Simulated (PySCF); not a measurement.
## C$_{5}$H$_{11}$NSi$_{2}$: full NMR table

- Formula: C5H11NSi2
- SMILES: [SiH3]Cc1ccn([SiH3])c1
- InChI: InChI=1S/C5H11NSi2/c7-4-5-1-2-6(8)3-5/h1-3H,4H2,7-8H3
- Point group of the computed structure: C1
- Degrees of unsaturation: 3
- Carbon signals: 5
- Proton signals: 6

Mapped SMILES: `[SiH3:1][CH2:2][c:3]1[cH:4][cH:5][n:6]([SiH3:7])[cH:8]1`. Hydrogens are named by the atom that carries them.

- PBE0/pcSseg-1 with gauge-including orbitals
- GFN2-xTB geometry
- code: PySCF
- non-relativistic, in vacuum, fast rotation and ring inversion assumed for equivalent nuclei, one computed conformer

Shifts are taken against calculated references (same method and geometry level): TMS for 1H and 13C and 29Si; 15N vs NH3.

| carbon | δC, type | δH (multiplicity) | HMBC from (2–3 bonds) | span of the C tensor (ppm) |
| --- | --- | --- | --- | --- |
| C2 | 10.9, CH2 | 2.24 (q) | H(C4), H(C8), H(Si1) | 31 |
| C3 | 130.4, C | – | H(C5), H(C4), H(C8), H(Si1), H(C2) | 168 |
| C4 | 119.5, CH | 6.45 (m) | H(C5), H(C8), H(C2) | 163 |
| C5 | 128.9, CH | 6.63 (m) | H(C4), H(C8), H(Si7) | 153 |
| C8 | 124.8, CH | 6.40 (m) | H(C5), H(C4), H(Si7), H(C2) | 137 |

Other nuclei:
| atoms | nucleus | environment | δ (ppm) | σ (ppm) |
| --- | --- | --- | --- | --- |
| H(Si7) | 1H | hydrogen on a silicon bonded to N | 5.05 | 26.67 |
| H(Si1) | 1H | hydrogen on a silicon bonded to C | 3.90 | 27.81 |
| Si7 | 29Si | silicon bonded to N, 3 H | -51.7 | 400.9 |
| Si1 | 29Si | silicon bonded to C, 3 H | -65.1 | 414.2 |
| N6 | 15N | pyrrole-type ring nitrogen | 160.0 | 107.8 |

- Carbon types of the structure: 1 × C, 3 × CH, 1 × CH2, leaving 6 H on heteroatoms.
- δC 130.4: substituted aromatic carbon.
- δC 128.9, 124.8: aromatic CH next to a ring nitrogen.
- δC 119.5: aromatic CH.
- δC 10.9: sp3 CH2 bonded to Si, on an aromatic ring; an electropositive neighbour leaves it electron-rich and shielded.
- δH 6.63, 6.40: hydrogen on an aromatic CH next to a ring nitrogen; aromatic region.

Shifts are as computed. Against solution values, carbons near 30 ppm lie about +3 ppm off and those near 130 ppm about +5 ppm. Of 1309 compounds with measured shifts, 239 miss one by over three times the rms of a fit or turn the order of signals round; such compounds aren't used in these exercises. Experimental scales use liquid or dissolved standards, which lie at an offset from isolated NH3 (liquid NH3: subtract about 20 ppm). Unscaled 15N shifts of sp2 nitrogen come out 20 to 40 ppm too high even then. No couplings were computed; multiplicities are counted from neighbouring protons, with m where these are inequivalent, close in shift, in a saturated or five-membered ring or joined by F or P, and br s for small geminal =CH2 splittings.

Time and hardware: the PBE0/pcSseg-1 NMR shielding run behind this (19 atoms in its input) took 42 s on one thread of Arm Neoverse V2, with a peak memory of 0.82 GiB. The host was shared with other jobs.
